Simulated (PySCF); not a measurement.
**GaH3O3**

The system: GaH3O3, a small molecule; neutral, singlet. The structure, one conformer, was relaxed in the gas phase by PBE0-D3(BJ)/def2-SVP. No frequency run checks that it is a minimum.

SMILES: [OH][Ga]([OH])[OH]

```tsv
atom	x (Å)	y (Å)	z (Å)
O1	-1.088	-1.031	1.210
Ga2	-0.075	-0.181	0.036
O3	0.167	1.570	0.257
O4	0.632	-1.129	-1.286
H5	-1.428	-0.444	1.893
H6	0.731	1.994	-0.397
H7	1.166	-0.620	-1.904
```

Shieldings: GIAO PBE0/pcSseg-2. Shifts are against computed references at the same level: H TMS (σ 31.24 ppm). Core levels by delta-SCF with SCAN, pcX-2 on the ionised atom and pcseg-1 elsewhere, spin-free X2C; from the vacuum level, for chosen atoms.

Task: Give the NMR and core-level values of the distinct atoms.

Result: 
```csv
atoms,bonded to,σ (ppm),δ (ppm),core level (eV)
O1,1 Ga + 1 H,308.7,-,1s 538.35
Ga2,3 O,1473.3,-,-
O3,1 Ga + 1 H,289.6,-,1s 538.30
O4,1 Ga + 1 H,296.6,-,1s 538.37
H5,1 O,30.11,1.13,-
H6,1 O,30.20,1.05,-
H7,1 O,30.35,0.90,-
```

Values are those of this one static structure; atoms that internal rotation interchanges would show their mean in an NMR spectrum.

Task: By CAM-B3LYP/def2-SVPD (TDDFT singlets, Tamm-Dancoff triplets, ionisation by delta-SCF), where does absorption start, and what does vertical ionisation take?

Result: The first singlet with intensity lies at 7.00 eV (f 0.113); what lies below it is dark. The lowest singlet lies at 6.45 eV (f 0.000), the strongest of the first 6 at 7.48 eV (f 0.160), the lowest triplet at 6.06 eV; vertical ionisation takes 12.07 eV.

Shieldings and excitations lack spin-orbit coupling, which matters at and next to atoms heavier than Zn.

Timing: 3 timed runs behind this (inputs of 7 atoms) took 9.2 to 81 s of wall time each, on one thread of Arm Neoverse V1. Among them: PBE0/pcSseg-2 NMR shielding, 30 s; TDDFT CAM-B3LYP/def2-SVPD, 81 s. The times give a sense of scale, and aren't a controlled comparison. The hosts were shared with other jobs, which can slow a run.
